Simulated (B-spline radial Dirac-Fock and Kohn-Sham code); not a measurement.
# Two-hole binding energies of Rn²⁺

System: the Rn²⁺ ion, configuration [Xe] 4f14 5d10 6s2 6p4, inside a Watson sphere of charge -2 and radius 2.4 Å (a model of the Madelung potential; inside it an electron's potential energy is raised by 12.0 eV).

The run's input, task.json:

```json
{"items": [{
  "Z": 86,
  "q": 2,
  "cfg": [[1, 0, 2], [2, 0, 2], [2, 1, 6], [3, 0, 2], [3, 1, 6], [3, 2, 10], [4, 0, 2], [4, 1, 6], [4, 2, 10], [4, 3, 14], [5, 0, 2], [5, 1, 6], [5, 2, 10], [6, 0, 2], [6, 1, 4]],
  "A": 222,
  "rrms": 5.6915,
  "watson": [-2, 2.4],
  "do": ["binding", "quiet", "double"]
}]}
```

Run with: `python xray_run.py task.json out`

Method: multi-electron Dirac-Fock with separately optimised hole states, Breit and Lamb-shift corrections added in first order. Computed with an atomic code on a B-spline grid. U is the two-hole binding energy less the two single-hole energies, the effective repulsion of the holes after relaxation. Each two-hole energy is an average over J within one jj subconfiguration.

```tsv
holes	E(a) (eV)	E(b) (eV)	E(ab) (eV)	U (eV)
1s⁻¹ 2p3/2⁻¹	98407.8	14627.2	113445.0	410.0
1s⁻¹ 3p3/2⁻¹	98407.8	3552.7	102093.1	132.6
2p1/2⁻²	17346.1	17346.1	35065.3	373.1
2s⁻¹ 2p3/2⁻¹	18071.0	14627.2	32944.2	245.9
2p1/2⁻¹ 3s⁻¹	17346.1	4499.0	21962.0	116.9
2s⁻¹ 3p3/2⁻¹	18071.0	3552.7	21732.8	109.1
2p3/2⁻¹ 3s⁻¹	14627.2	4499.0	19239.2	112.9
2p3/2⁻¹ 3d3/2⁻¹	14627.2	3030.6	17783.9	126.1
3p3/2⁻²	3552.7	3552.7	7183.0	77.6
3d3/2⁻¹ 3d5/2⁻¹	3030.6	2902.6	?	?
3d5/2⁻²	2902.6	2902.6	5895.5	90.3
4d3/2⁻²	580.9	580.9	1197.3	35.5
4d3/2⁻¹ 4d5/2⁻¹	580.9	551.6	1168.3	35.8
5d3/2⁻¹ 5d5/2⁻¹	64.49	60.04	141.7	17.2
```

Q: Give the missing two-hole energy and U.

A: E(ab) = 6026.1 eV and U = 92.9 eV.
